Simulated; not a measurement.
Reactions of C₃H₁₁NSi (`C[Si](C)(C)N`).

Isolated molecules relaxed with PBE0-D4/def2-TZVP; ΔE leaves out vibrations. CCSD(T)/CBS is the MP2 limit (def2-TZVPP, def2-QZVPP) plus CCSD(T) − MP2 in def2-TZVPP, frozen cores. This one scheme is used for every species. For Li, Se outer-core shells are correlated without core-valence functions, which leaves a few kJ/mol of doubt a bond. Scalar relativity is left out up to krypton. One conformer a species, not always the lowest.

Problem. Order these by ΔE at CCSD(T)/CBS, lowest first. (Estimate.)
A. `C[Si](C)(C)N` + H₂ → trimethylsilane + NH₃
B. `C[Si](C)(C)N` → ethane + `C[Si]N`
C. `C[Si](C)(C)N` → `C[Si]C` + CH₃NH₂
D. `C[Si](C)(C)N` + `[Li-]1[O]C=CC=[O+]1` → `[Li][O][Si](C)(C)C` + `N/C=C/C=O`
E. `C[Si](C)(C)N` + H–F → `C[Si](C)(C)F` + NH₃
F. `C[Si](C)(C)N` + NH₃ → `C[Si](C)(N)N` + CH₄
G. `C[Si](C)(C)N` + `Cl[Si](Cl)(Cl)[SeH]` → `C[Si](C)(C)[Se][Si](Cl)(Cl)Cl` + NH₃
H. `C[Si](C)(C)N` + `C#C[O][Zn][CH3]` → `[CH3][Zn][O][Si](C)(C)C` + `C#CN`

Solution. E (-98.5 kJ/mol), H (-77.4 kJ/mol), F (-67.5 kJ/mol), G (-41.0 kJ/mol), A (+33.6 kJ/mol), D (+70.5 kJ/mol), B (+209.3 kJ/mol), C (+371.1 kJ/mol).

Largest T1 diagnostic: 0.018, for `[Li-]1[O]C=CC=[O+]1`.

Wall-clock times of runs on species here: PBE0-D4/def2-TZVP vibrational analysis (18 runs), 0.15 s to 4.1 min each. They ran on 2 to 8 threads of various AMD EPYC, Arm Neoverse and Intel Xeon processors (where recorded), plus one NVIDIA H100 GPU for 2 of the runs. Some shared hosts and GPUs; development build.
